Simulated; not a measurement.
Relaxation of [CH2N]+ (intended: SMILES C#[NH+]; all coordinates scaled by 1.25). Method: frozen-core MP2/def2-TZVP, restricted.

Input:
```yaml
crystal:
  periodic: [false, false, false]
  atoms:
    - { symbol: C, position_ang: [0.6878, -0.0507, 0.0199] }
    - { symbol: N, position_ang: [-0.7253, 0.0522, -0.021] }
    - { symbol: H, position_ang: [2.0304, -0.1258, 0.0652] }
    - { symbol: H, position_ang: [-1.9929, 0.1244, -0.0641] }
basis:
  gaussian: { orbitals: def2-TZVP }
correlation:
  method: mp2
scf:
  omitted_lower_state_checks: [cluster_reference, increment]
total_charge: 1
magnetization:
  spin_polarized: false
relax:
  f_tol: 0.004
  max_steps: 150
  escape_saddle: false
```

Output:

```
[...]
these checks for a lower state are left out or cut short: starts, cluster_reference, orbital_swaps, neighbouring_geometries, increment
integrals: 0.02 GiB planned
561 factors; integrals over basis functions are off by at most 2.4e-4 eV
mean field: 0.09 GiB planned
mean field evaluation 16: about -2534.0793 eV, gradient 4.6e-1 eV
mean field -2534.08113123 eV, -93.1257639110 hartree, gradient 7.7e-6 eV, S^2 0.000000; 0 other end points of the search recorded, 0 dependent functions left out; unrestricted orbitals would lower it
2 core orbitals not correlated
reference -2534.08113123 eV, -93.1257639110 hartree; 5, 5 occupied and 67, 67 virtual orbitals, 561 factors
densities: 0.09 GiB planned
second order -9.77060520 eV of doubles, -0.00000000 eV of singles
the calculation of the forces begins
relax step   2: F+E_penalty+E_count = -2543.85173643 eV  Δ(F+E_penalty+E_count) = -2.939e0 eV  max|allowed force component| = 5.274e0 eV/Å  Δτ_max = 0.1939 Å  (36 SCF iters, accepted)
these checks for a lower state are left out or cut short: starts, cluster_reference, orbital_swaps, neighbouring_geometries, increment
integrals: 0.02 GiB planned
561 factors; integrals over basis functions are off by at most 2.5e-4 eV
mean field: 0.09 GiB planned
mean field -2535.93778002 eV, -93.1939944953 hartree, gradient 4.9e-6 eV, S^2 0.000000; 0 other end points of the search recorded, 0 dependent functions left out
2 core orbitals not correlated
reference -2535.93778002 eV, -93.1939944953 hartree; 5, 5 occupied and 67, 67 virtual orbitals, 561 factors
densities: 0.09 GiB planned
second order -8.84993158 eV of doubles, -0.00000000 eV of singles
the calculation of the forces begins
relax step   3: F+E_penalty+E_count = -2544.78771160 eV  Δ(F+E_penalty+E_count) = -9.360e-1 eV  max|allowed force component| = 9.793e0 eV/Å  Δτ_max = 0.1928 Å  (36 SCF iters, accepted)
these checks for a lower state are left out or cut short: starts, cluster_reference, orbital_swaps, neighbouring_geometries, increment
integrals: 0.02 GiB planned
561 factors; integrals over basis functions are off by at most 2.1e-4 eV
mean field: 0.09 GiB planned
mean field evaluation 32: about -2535.9072 eV, gradient 1.1e-1 eV
mean field -2535.90819619 eV, -93.1929073097 hartree, gradient 8.7e-7 eV, S^2 0.000000; 0 other end points of the search recorded, 0 dependent functions left out
2 core orbitals not correlated
reference -2535.90819619 eV, -93.1929073097 hartree; 5, 5 occupied and 67, 67 virtual orbitals, 561 factors
densities: 0.09 GiB planned
second order -9.10392820 eV of doubles, -0.00000000 eV of singles
the calculation of the forces begins
relax step   4: F+E_penalty+E_count = -2545.01212439 eV  Δ(F+E_penalty+E_count) = -2.244e-1 eV  max|allowed force component| = 3.206e0 eV/Å  Δτ_max = 0.0478 Å  (35 SCF iters, accepted)
these checks for a lower state are left out or cut short: starts, cluster_reference, orbital_swaps, neighbouring_geometries, increment
integrals: 0.02 GiB planned
561 factors; integrals over basis functions are off by at most 2.2e-4 eV
mean field: 0.09 GiB planned
mean field -2535.98586881 eV, -93.1957617257 hartree, gradient 5.0e-6 eV, S^2 0.000000; 0 other end points of the search recorded, 0 dependent functions left out
2 core orbitals not correlated
reference -2535.98586881 eV, -93.1957617257 hartree; 5, 5 occupied and 67, 67 virtual orbitals, 561 factors
densities: 0.09 GiB planned
second order -9.07730552 eV of doubles, -0.00000000 eV of singles
the calculation of the forces begins
relax step   5: F+E_penalty+E_count = -2545.06317432 eV  Δ(F+E_penalty+E_count) = -5.105e-2 eV  max|allowed force component| = 3.269e-1 eV/Å  Δτ_max = 0.0293 Å  (30 SCF iters, accepted)
these checks for a lower state are left out or cut short: starts, cluster_reference, orbital_swaps, neighbouring_geometries, increment
integrals: 0.02 GiB planned
561 factors; integrals over basis functions are off by at most 2.2e-4 eV
mean field: 0.09 GiB planned
mean field -2536.00795287 eV, -93.1965732999 hartree, gradient 5.2e-6 eV, S^2 0.000000; 0 other end points of the search recorded, 0 dependent functions left out
2 core orbitals not correlated
reference -2536.00795287 eV, -93.1965732999 hartree; 5, 5 occupied and 67, 67 virtual orbitals, 561 factors
densities: 0.09 GiB planned
second order -9.05643590 eV of doubles, -0.00000000 eV of singles
the calculation of the forces begins
relax step   6: F+E_penalty+E_count = -2545.06438876 eV  Δ(F+E_penalty+E_count) = -1.214e-3 eV  max|allowed force component| = 4.638e-2 eV/Å  Δτ_max = 0.0059 Å  (29 SCF iters, accepted)
these checks for a lower state are left out or cut short: starts, cluster_reference, orbital_swaps, neighbouring_geometries, increment
integrals: 0.02 GiB planned
561 factors; integrals over basis functions are off by at most 2.2e-4 eV
mean field: 0.09 GiB planned
mean field -2536.00656740 eV, -93.1965223848 hartree, gradient 4.6e-6 eV, S^2 0.000000; 0 other end points of the search recorded, 0 dependent functions left out
2 core orbitals not correlated
reference -2536.00656740 eV, -93.1965223848 hartree; 5, 5 occupied and 67, 67 virtual orbitals, 561 factors
densities: 0.09 GiB planned
second order -9.05783720 eV of doubles, -0.00000000 eV of singles
the calculation of the forces begins
relax step   7: F+E_penalty+E_count = -2545.06440460 eV  Δ(F+E_penalty+E_count) = -1.584e-5 eV  max|allowed force component| = 1.974e-2 eV/Å  Δτ_max = 0.0003 Å  (22 SCF iters, accepted)
these checks for a lower state are left out or cut short: starts, cluster_reference, orbital_swaps, neighbouring_geometries, increment
integrals: 0.02 GiB planned
561 factors; integrals over basis functions are off by at most 2.2e-4 eV
mean field: 0.09 GiB planned
mean field evaluation 64: about -2536.0066 eV, gradient 5.2e-6 eV
mean field -2536.00655996 eV, -93.1965221115 hartree, gradient 5.2e-6 eV, S^2 0.000000; 0 other end points of the search recorded, 0 dependent functions left out
2 core orbitals not correlated
reference -2536.00655996 eV, -93.1965221115 hartree; 5, 5 occupied and 67, 67 virtual orbitals, 561 factors
densities: 0.09 GiB planned
second order -9.05789391 eV of doubles, -0.00000000 eV of singles
the calculation of the forces begins
relax step   8: F+E_penalty+E_count = -2545.06445387 eV  Δ(F+E_penalty+E_count) = -4.927e-5 eV  max|allowed force component| = 2.864e-4 eV/Å  Δτ_max = 0.0027 Å  (30 SCF iters, accepted)
these checks for a lower state are left out or cut short: cluster_reference, increment
integrals: 0.02 GiB planned
561 factors; integrals over basis functions are off by at most 2.2e-4 eV
mean field: 0.09 GiB planned
mean field -2536.00655996 eV, -93.1965221115 hartree, gradient 5.2e-6 eV, S^2 0.000000; 1 other end points of the search recorded, 0 dependent functions left out
2 core orbitals not correlated
reference -2536.00655996 eV, -93.1965221115 hartree; 5, 5 occupied and 67, 67 virtual orbitals, 561 factors
densities: 0.09 GiB planned
second order -9.05789391 eV of doubles, -0.00000000 eV of singles
the calculation of the forces begins
Total energy: -2545.06445387 eV, -93.5293935731 hartree
Atom 0 at     0.554295    -0.035081     0.017615 Å, force    -0.000043     0.000155     0.000090 eV/Å
Atom 1 at    -0.585815     0.037166    -0.018618 Å, force     0.000226    -0.000286    -0.000065 eV/Å
Atom 2 at     1.632053    -0.103337     0.051893 Å, force    -0.000129    -0.000008    -0.000042 eV/Å
Atom 3 at    -1.600532     0.101352    -0.050890 Å, force    -0.000054     0.000139     0.000018 eV/Å
Dipole moment:     0.035809    -0.002300     0.001135 e Å
Checks for a lower state left out: cluster_reference, increment
```

Vibrations at the relaxed geometry, end of the output:

```
2 core orbitals not correlated
reference -2536.00475006 eV, -93.1964555990 hartree; 5, 5 occupied and 67, 67 virtual orbitals, 546 factors
densities: 0.09 GiB planned
second order -9.05956845 eV of doubles, -0.00000000 eV of singles
the calculation of the forces begins
mean field evaluation 192: about -2536.0039 eV, gradient 1.9e-2 eV
Total energy: -2545.06445333 eV, -93.5293935533 hartree
Atom 0 at     0.554295    -0.035081     0.017615 Å, force    -0.000046     0.000155     0.000089 eV/Å
Atom 1 at    -0.585815     0.037166    -0.018618 Å, force     0.000231    -0.000287    -0.000065 eV/Å
Atom 2 at     1.632053    -0.103337     0.051893 Å, force    -0.000129    -0.000008    -0.000042 eV/Å
Atom 3 at    -1.600532     0.101352    -0.050890 Å, force    -0.000056     0.000139     0.000018 eV/Å
Dipole moment:     0.035809    -0.002300     0.001135 e Å
Vibrations: 654.09 654.09 817.57 817.57 2143.52 3335.94 3611.39 cm⁻¹, zero-point energy 0.746024 eV
Checks for a lower state left out: cluster_reference, increment
```

Outcome: the intended bonds are there; minimum. Bonds are judged by distance (1.2 times the sum of covalent radii, 1.32 for bridging hydrogen, 1.5 where pieces are held stiffly; atoms across a flat four-ring of two O, N, S or halogen bridges, and doubly bridged s-block atoms, are not joined).
